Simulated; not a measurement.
Reactions of CH$_{4}$BInO (`[InH2][B]1CO1`).

Calculated with an electronic-structure code (gas phase, PBE0-D4/def2-TZVP geometries, no zero-point term in ΔE). CCSD(T)/CBS adds triple-zeta CCSD(T) − MP2 to the extrapolated MP2 energy (def2 sets, frozen cores). This one scheme is used for every species. Functionals use def2-TZVPP. def2 core potentials past Kr. For Br, Ge, I, In, Se outer-core shells are correlated without core-valence functions, which leaves a few kJ/mol of doubt a bond. Scalar relativity is left out up to krypton. One conformer a species, not always the lowest.

```tsv
reaction	PBE-D4 (kJ/mol)	B2PLYP (kJ/mol)
`[InH2][B]1CO1` + `C[SeH]` → `C[Se][InH2]` + `B1CO1`	-107	-111
`[InH2][B]1CO1` + H–F → `FB1CO1` + `[InH3]`	-106	-117
`[InH2][B]1CO1` → `[InH2][CH]1BO1`	26	24
`[InH2][B]1CO1` + HI → `[InH2][I]` + `B1CO1`	-144	-155
`[InH2][B]1CO1` + `C[NH][GeH3]` → `C[N]([GeH3])[InH2]` + `B1CO1`	-20	-27
`[InH2][B]1CO1` + CH₃OH → `C[O][InH2]` + `B1CO1`	-29	-36
`[InH2][B]1CO1` + HBr → `[Br][InH2]` + `B1CO1`	-135	-147
`[InH2][B]1CO1` + NH₃ → `NB1CO1` + `[InH3]`	-91	-96
`[InH2][B]1CO1` + `C=N` → `C=[N][InH2]` + `B1CO1`	15	7
`[InH2][B]1CO1` + H₂O → `OB1CO1` + `[InH3]`	-100	-108
```

Question: Give the CCSD(T)/CBS values in the same order. (Estimate.)

Answer: The calculation gave: -113, -101, 23, -156, -34, -33, -144, -85, 10, -94 kJ/mol.

Largest T1 diagnostic: 0.017, for `C[O][InH2]`.

Wall-clock times of runs on species here: PBE0-D4/def2-TZVP vibrational analysis (22 runs), 0.8 s to 7.5 min each. They ran on 2 to 4 threads of various AMD EPYC, Arm Neoverse and Intel Xeon processors (where recorded), plus one NVIDIA H100 GPU for one of the runs. Some shared hosts and GPUs; development build.
